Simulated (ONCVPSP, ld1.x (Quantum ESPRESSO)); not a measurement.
# Hardness and transferability of assorted potentials

Generated with ld1.x 7.5 (TM, RRKJ, ultrasoft, PAW), atompaw 4.2 or ONCVPSP 4.0.1. The cutoff is in Ry: for ld1.x and atompaw files where the sum of valence levels is converged to 10 mRy in a Bessel basis, for ONCV files where the hardest occupied wave has 1 mHa per electron of residual kinetic energy. The error is the largest all-electron minus pseudo excitation energy over each file’s own test configurations (ionisations up to +4, promotions, holes and added fractions of an electron), all of which were solved. The labels leave out finer settings (local radius, basis sizes, second energies), which also bear on the numbers. Spin-polarised tests are not counted. The rows are a selection from randomly drawn settings: files with unsolved tests, undetermined cutoffs or missed reference levels are left out.

A true bound ghost makes a file unfit for plane-wave use even where its test errors are small: the radial tests pick states by their node count and pass the ghost by.

```csv
element,potential,cutoff (Ry),largest error (meV),bound ghosts
Ti,"ONCV, revPBE, scalar-relativistic, rc 2.90/1.65/2.55 (spd), local smoothed, core correction yes, reference 3p6 3d2 4s1.75, qcut 3.1/9.8/6.1, projectors 2/2/2",41,+24,s
Te,"RRKJ, LDA (PZ), scalar-relativistic, rc 1.80/1.95 (sp), local p, core correction yes, reference 5s2 5p4",40,-62,none
Au,"ONCV, PW91, scalar-relativistic, rc 1.30/1.25/1.55/1.35 (spdf), local smoothed, core correction no, reference 5s2 5p6 5d8, qcut 7.5/7.2/5.3/8.5, projectors 2/2/3/1",273,+21,none
Ra,"ONCV, LDA (Perdew-Zunger), scalar-relativistic, rc 2.45/3.40/2.85 (spd), local smoothed, core correction no, reference 6s2 6p6 7s2, qcut 3.7/3.7/3.5, projectors 3/2/2",16,-46,none
U,"ONCV, PBE, scalar-relativistic, rc 2.60/3.00/3.50/1.85 (spdf), local smoothed, core correction yes, reference 5f3 6s2 6p6 6d2 7s1, qcut 4.3/3.7/4/8.9, projectors 2/2/2/2",68,-253,s
```

Q: Fill in the row for Pt: TM, PBE, scalar-relativistic, rc 2.55/3.95/1.30/4.05 (spdf), local f, core correction yes, reference 5d9 6s1 6p0.

A: cutoff 50 Ry, largest error -136 meV, bound ghosts: none.

Time and hardware: 6 timed runs behind this needed 2.8 to 8.1 s of wall time each (median 4.8 s), on one thread (processor not recorded).
